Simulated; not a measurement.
Conformers of `C[O][SnH]([SH])[Cl]`, each relaxed with PBE0-D4/def2-TZVP. CBS adds the triple-zeta coupled-cluster correction to the MP2 limit.

Elements past krypton have def2 core potentials. Outer-core shells of Sn are correlated without core-valence functions. Spin–orbit coupling is left out.

Not all of them had a frequency check.

Conformer A:

Cartesian coordinates in Å:
```
C 0.638 0.483 1.476
O 1.257 0.191 0.242
Sn 0.188 -0.255 -1.321
S -1.340 -2.014 -0.808
Cl -1.134 1.604 -1.776
H 0.069 1.419 1.434
H -0.033 -0.320 1.804
H 1.426 0.595 2.224
H 1.287 -0.563 -2.571
H -2.358 -1.142 -0.705
```

Conformer B:

Cartesian coordinates in Å:
```
C -0.549 -0.047 1.641
O 0.353 -0.453 0.635
Sn -0.055 -0.161 -1.248
S 2.026 -0.438 -2.343
Cl -0.815 2.040 -1.356
H -0.064 -0.215 2.606
H -1.479 -0.630 1.623
H -0.805 1.016 1.567
H -1.292 -1.155 -1.855
H 2.679 0.043 -1.270
```

(1) Which is lowest in electronic energy at CCSD(T)/CBS (frozen core, def2 sets), and by how much? (An estimate is asked.)

(2) Give the energies relative to A (kJ/mol) with PBE-D4/def2-TZVPP, ωB97X-V/def2-TZVPP, SCS-MP2/def2-TZVPP, CCSD/def2-TZVPP, MP2/def2-QZVPP, HF/CBS(def2), CCSD/CBS(def2). (Best estimate.)

## Answers

(1) The calculation gave: A; B lies 3.8 kJ/mol higher.

(2) Computed: 
```tsv
level	B
PBE-D4/def2-TZVPP	4.4
ωB97X-V/def2-TZVPP	3.7
SCS-MP2/def2-TZVPP	3.5
CCSD/def2-TZVPP	3.1
MP2/def2-QZVPP	3.9
HF/CBS(def2)	1.8
CCSD/CBS(def2)	3.5
```

Wall-clock times of runs on species here (10 atoms): PBE-D4/def2-TZVPP single point (2 runs), 2.4 to 4.1 s each on 2 to 4 threads; PBE0-D4/def2-TZVP vibrational analysis, 2.4 min on 4 threads. The processor was AMD EPYC 7R13 (where recorded). Some hosts were shared, so the times are rough. The program was a development build.
